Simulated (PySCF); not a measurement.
# Electron correlation in Fe⁻ (iron, charge -1)

[Ar] 3d7 4s2, high-spin 4F determinant. Calculation: PySCF 2.14, in aug-cc-pVDZ; no relativity, point nucleus. Frozen: [Ar]; 9 electrons correlated.

| level | correlation energy (mhartree) |
| --- | --- |
| CCSD | -229.15 |
| (T) | -12.99 |
| CCSD(T) | -242.14 |

Diagnostics: T1 = 0.087, D1 = 0.3360, largest double amplitude 0.094.

Task: Is a single reference adequate?

Result: Not fully. T1 exceeds 0.03, a sign that the reference determinant is poor.
